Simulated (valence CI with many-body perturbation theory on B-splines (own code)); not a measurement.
**E1 transitions of Og⁸⁶⁺**

Method: configuration interaction combined with many-body perturbation theory (CI+MBPT): four valence electrons over a frozen Dirac-Fock core [Ar] 3d10, radial functions for each j: 11 s, 11 p, 9 d, 7 f, 5 g, 2 h, 1 i, with the one-electron correlation potential Σ1, the two-electron term Σ2, the three-electron term Σ3, Breit, model QED; selected CI, second order for the rest (own B-spline code, finite nucleus).

The last digits are not significant, and no measured levels were compared; by estimate large intervals hold to a few tenths of a per cent, small ones and those within an open d or f shell to about a per cent. The list stops below the first excitations out of the core. The start configuration was taken from a lighter ion of the sequence.

Lines 51 to 100 of 283 in falling wavelength, among levels below 3475.3 eV, chosen from the strongest by gf and those to the six lowest levels. Wavelengths and rates use the calculated energies. Electric multipoles are in the length gauge, E1 and E2 with the static RPA response of the core. Weak lines are less certain than strong ones. Lines between different terms over intervals too small for the method are left out, as are lines whose strength nearly cancels. The highest levels of a list are the least certain.

Levels are named by their leading jj configuration (3d3/2^4 stands for four electrons in 3d with j = 3/2), which in mixed levels can hold well under half, so a name can repeat and another be missing. Letters in brackets count levels of one name in rising energy.

```csv
λ vac (Å),Upper,Lower,A (s⁻¹),S (a.u.)
51.96,(4p1/2^2 4p3/2^2) J=0,(4s 4p1/2 4p3/2^2) J=1 [a],1.21e+11,8.38e-03
51.48,(4s 4p1/2 4p3/2^2) J=1 [a],(4s^2 4p3/2^2) J=2,6.08e+10,1.23e-02
51.46,(4s 4p1/2^2 4p3/2) J=1,(4s^2 4p1/2 4p3/2) J=2,1.31e+11,2.64e-02
51.40,(4s 4p1/2 4p3/2^2) J=2 [b],(4s^2 4p3/2^2) J=2,7.69e+10,2.58e-02
51.20,(4s 4p1/2 4p3/2 4d5/2) J=3 [c],(4s^2 4p3/2 4d5/2) J=4,8.02e+10,3.72e-02
50.29,(4s 4p1/2 4p3/2 4d5/2) J=4 [c],(4s^2 4p3/2 4d5/2) J=4,2.92e+10,1.65e-02
50.23,(4s 4p1/2 4p3/2 4d3/2) J=2 [d],(4s^2 4p3/2 4d3/2) J=3,8.74e+10,2.73e-02
50.03,(4s 4p1/2 4p3/2 4d3/2) J=1 [d],(4s^2 4p3/2 4d3/2) J=2,6.33e+10,1.17e-02
50.03,(4s 4p1/2^2 4p3/2) J=1,(4s^2 4p1/2 4p3/2) J=1,3.92e+10,7.27e-03
49.99,(4p1/2^2 4p3/2^2) J=2,(4s 4p1/2 4p3/2^2) J=3,1.53e+11,4.71e-02
49.37,(4p1/2^2 4p3/2 4d3/2) J=3,(4s 4p1/2 4p3/2 4d3/2) J=4,1.68e+11,6.99e-02
48.62,(4p1/2^2 4p3/2 4d3/2) J=2,(4s 4p1/2 4p3/2 4d3/2) J=3 [a],1.13e+11,3.21e-02
46.51,(4p1/2^2 4p3/2^2) J=2,(4s 4p1/2 4p3/2^2) J=2 [a],4.83e+10,1.20e-02
45.45,(4p1/2^2 4p3/2 4d3/2) J=1,(4s 4p1/2 4p3/2 4d3/2) J=2 [a],1.05e+11,1.46e-02
43.33,(4s 4p1/2 4d3/2^2) J=2,(4s 4p1/2 4p3/2 4d3/2) J=3 [b],4.31e+10,8.65e-03
41.92,(4s 4p1/2^2 4d3/2) J=1,(4s 4p1/2^2 4p3/2) J=1,8.12e+10,8.86e-03
41.79,(4s 4p1/2 4p3/2 4d3/2) J=2 [a],(4s 4p1/2 4p3/2^2) J=3,6.19e+10,1.11e-02
40.98,(4s 4p1/2 4p3/2 4d3/2) J=3 [a],(4s 4p1/2 4p3/2^2) J=3,2.85e+10,6.78e-03
40.77,(4s 4p1/2^2 4d3/2) J=2,(4s 4p1/2^2 4p3/2) J=1,1.72e+10,2.87e-03
40.48,(4s 4p1/2 4p3/2 4d3/2) J=2 [b],(4s 4p1/2 4p3/2^2) J=2 [b],7.51e+10,1.23e-02
40.06,(4p1/2^2 4p3/2 4d3/2) J=2,(4p1/2^2 4p3/2^2) J=2,8.54e+10,1.35e-02
39.75,(4s^2 4p1/2 4d3/2) J=2,(4s^2 4p1/2 4p3/2) J=2,7.69e+10,1.19e-02
38.89,(4s^2 4p1/2 4d3/2) J=2,(4s^2 4p1/2 4p3/2) J=1,5.09e+09,7.39e-04
38.82,(4s 4p1/2 4p3/2 4d3/2) J=4,(4s 4p1/2 4p3/2^2) J=3,2.66e+10,6.90e-03
38.59,(4s 4p1/2^2 4d3/2) J=1,(4s 4p1/2^2 4p3/2) J=2,2.35e+10,2.00e-03
38.57,(4p1/2^2 4p3/2 4d3/2) J=1,(4p1/2^2 4p3/2^2) J=2,1.08e+11,9.14e-03
38.01,(4s 4p1/2 4d3/2^2) J=2,(4s 4p1/2 4p3/2 4d3/2) J=2 [a],5.59e+10,7.57e-03
37.61,(4s 4p1/2^2 4d3/2) J=2,(4s 4p1/2^2 4p3/2) J=2,8.73e+10,1.15e-02
36.81,(4s 4p1/2 4p3/2 4d3/2) J=3 [b],(4s 4p1/2 4p3/2^2) J=3,3.55e+10,6.12e-03
36.75,(4s^2 4d3/2^2) J=2,(4s^2 4p3/2 4d3/2) J=2,4.62e+10,5.66e-03
36.52,(4s 4p1/2^2 4f5/2) J=3,(4s 4p1/2^2 4d5/2) J=3,3.33e+10,5.60e-03
35.51,(4s^2 4p1/2 4d3/2) J=1,(4s^2 4p1/2 4p3/2) J=2,2.64e+08,1.75e-05
34.82,(4s^2 4p1/2 4d3/2) J=1,(4s^2 4p1/2 4p3/2) J=1,6.04e+10,3.78e-03
30.61,(4s 4p1/2^2 4f7/2) J=3,(4s 4p1/2^2 4d5/2) J=2,8.32e+11,8.24e-02
30.42,(4s^2 4p1/2 4f7/2) J=3,(4s^2 4p1/2 4d5/2) J=3,7.22e+10,7.02e-03
30.33,(4s^2 4p1/2 4f7/2) J=4,(4s^2 4p1/2 4d5/2) J=3,8.45e+11,1.05e-01
30.21,(4s^2 4p1/2 4f7/2) J=3,(4s^2 4p1/2 4d5/2) J=2,9.68e+11,9.22e-02
30.09,(4s 4p1/2^2 4f7/2) J=4,(4s 4p1/2^2 4d5/2) J=3,7.74e+11,9.36e-02
29.50,(4s 4p1/2^2 4f7/2) J=3,(4s 4p1/2^2 4d5/2) J=3,6.54e+10,5.81e-03
26.95,(4s 4p1/2^2 4d5/2) J=3,(4s^2 4p1/2 4d3/2) J=2,8.75e+08,5.91e-05
26.08,(4s 4p1/2^2 4d5/2) J=2,(4s^2 4p1/2 4d3/2) J=2,1.88e+09,8.21e-05
23.58,(4s 4p1/2 4p3/2 4d5/2) J=1 [a],(4s 4p1/2 4p3/2^2) J=1 [b],4.65e+11,9.02e-03
23.42,(4s 4p1/2 4p3/2 4d5/2) J=1 [a],(4s 4p1/2 4p3/2^2) J=1 [a],3.18e+11,6.05e-03
23.25,(4s 4p1/2 4p3/2 4d5/2) J=2 [b],(4s 4p1/2 4p3/2^2) J=2 [b],1.14e+12,3.55e-02
23.23,(4s 4p1/2 4p3/2 4d5/2) J=2 [b],(4s 4p1/2 4p3/2^2) J=1 [a],3.14e+11,9.72e-03
22.91,(4s 4p1/2 4p3/2 4d5/2) J=1 [b],(4s 4p1/2 4p3/2^2) J=1 [b],5.83e+11,1.04e-02
22.77,(4s 4p1/2 4p3/2 4d5/2) J=1 [b],(4s 4p1/2 4p3/2^2) J=2 [b],4.69e+11,8.21e-03
22.76,(4s 4p1/2 4p3/2 4d5/2) J=3 [a],(4s 4p1/2 4p3/2^2) J=3,1.63e+11,6.63e-03
22.70,(4s 4p1/2 4p3/2 4d5/2) J=1 [a],(4s 4p1/2 4p3/2^2) J=0,1.11e+12,1.92e-02
22.69,(4s 4p1/2^2 4d5/2) J=2,(4s 4p1/2^2 4p3/2) J=1,2.55e+12,7.36e-02
```

The run behind this took 3.7 min (wall time) on one thread of Arm Neoverse V2. The host was shared with other jobs, which can slow a run.
